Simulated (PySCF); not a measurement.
C2HCl2, SMILES [C](Cl)=CCl (connectivity only; charge and spin as stated), charge +1, multiplicity 1.

The structure is a stationary point at PBE0-D3(BJ)/def2-SVP. The spin state was assumed, not searched. The isomer is the one that the SMILES or the coordinates give; other isomers of the formula were not compared.

These are B3LYP/def2-TZVPD (PySCF) values and carry that method's errors.

Symmetry labels are those of the subgroup Cs that the program uses (full group Cs).

Problem. List the valence orbital energies around the gap with their symmetry. (The exact figures need the calculation; the answer reports its results.)

Solution. 
| orbital | symmetry | energy (eV) |
|---|---|---|
| HOMO−7 | A' | -22.51 |
| HOMO−6 | A' | -20.62 |
| HOMO−5 | A' | -19.38 |
| HOMO−4 | A" | -18.59 |
| HOMO−3 | A' | -17.80 |
| HOMO−2 | A" | -16.20 |
| HOMO−1 | A' | -14.61 |
| HOMO | A" | -13.59 |
| LUMO | A' | -10.46 |
| LUMO+1 | A" | -7.11 |
| LUMO+2 | A' | -6.04 |
| LUMO+3 | A' | -4.78 |
